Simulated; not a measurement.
Reactions of C2H9FSi2 (`C[SiH2]C[SiH2]F`).

Gas-phase electronic energies from the program, PBE0-D4/def2-TZVP geometries. CBS: MP2 limit from def2 TZ/QZ plus the TZ coupled-cluster correction, frozen cores. This one scheme is used for every species. One conformer a species, not always the lowest.

(1) Order these by ΔE at CCSD(T)/CBS, lowest first. (Best estimate.)
A. `C[SiH2]C[SiH2]F` + `FB(F)O[SiH3]` → `F[SiH2]C[SiH2]F` + `CB(F)O[SiH3]`
B. `C[SiH2]C[SiH2]F` + `BN[SiH3]` → `BN([SiH3])[SiH2]C` + `C[SiH2]F`
C. `C[SiH2]C[SiH2]F` + `N#C[SiH](F)Cl` → `N#C[SiH](Cl)[SiH2]F` + `C[SiH2]CF`
D. `C[SiH2]C[SiH2]F` + `[SiH3]S` → `F[SiH2]S[SiH3]` + `C[SiH2]C`
E. `C[SiH2]C[SiH2]F` + `Cl[SiH2]O[SiH2]Cl` → `C[SiH2]O[SiH2]Cl` + `F[SiH2]C[SiH2]Cl`

Largest T1 diagnostic: 0.012, for `N#C[SiH](Cl)[SiH2]F`.

Answers

(1) D (-13.8 kcal/mol), B (-10.3 kcal/mol), A (-1.7 kcal/mol), E (+0.6 kcal/mol), C (+67.0 kcal/mol).

Wall times of runs on species here: PBE0-D4/def2-TZVP vibrational analysis (15 runs), 28 s to 8.5 min each. They ran on 2 to 4 threads of various AMD EPYC and Arm Neoverse processors (where recorded), plus one NVIDIA H100 GPU for one of the runs. Some shared hosts and GPUs; development build.
